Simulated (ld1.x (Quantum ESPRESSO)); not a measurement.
**Reading a pseudo-wave (polonium (Po))**

Columns: radius, all-electron u(r) and pseudo u(r) of the 6p shell (level -6.26 eV) of polonium in the configuration [Xe] 4f14 5d10 6s1 6p5; PBE, scalar-relativistic, TM semilocal scheme, ld1.x (Quantum ESPRESSO) 7.5.

```csv
r (bohr),all-electron,pseudo
0.113,-0.1384,0.0021
0.225,0.0954,0.0083
0.338,0.1924,0.0191
0.450,0.0074,0.0344
0.563,-0.2013,0.0551
0.675,-0.3094,0.0814
0.788,-0.3095,0.1142
0.900,-0.2320,0.1535
1.013,-0.1105,0.2002
1.125,0.0255,0.2532
1.238,0.1608,0.3123
1.350,0.2829,0.3746
1.463,0.3891,0.4385
1.575,0.4760,0.4993
1.688,0.5457,0.5548
1.800,0.5983,0.6011
1.913,0.6366,0.6372
2.025,0.6620,0.6620
2.138,0.6765,0.6765
2.250,0.6819,0.6819
2.363,0.6799,0.6799
2.475,0.6717,0.6717
2.588,0.6585,0.6585
2.700,0.6416,0.6416
2.813,0.6216,0.6216
2.925,0.5997,0.5997
```

**Question.** How many radial nodes do the two functions have?

**Answer.** The all-electron 6p function has n − l − 1 = 4 (the table is too coarse to show those close to the nucleus); the pseudo-wave has 0, since the states of the same l below it are removed with the core.

**Question.** At about which radius was the pseudo-wave matched?

**Answer.** 2.25 bohr. The columns agree to 0.0005 from 2.02 bohr on; several derivatives are matched, so the curves merge somewhat inside the radius.

**Question.** Where does each function peak?

**Answer.** Outermost all-electron maximum near 2.25 bohr, pseudo maximum near 2.25 bohr (to the table’s step).

**Question.** Is the pseudo-wave norm-conserving?

**Answer.** Yes: the TM semilocal scheme keeps the norm inside the radius equal to the all-electron one, which fixes the energy derivative of the logarithmic derivative at the level.

The calculation behind this took 1.7 s of wall time on one thread (processor not recorded).
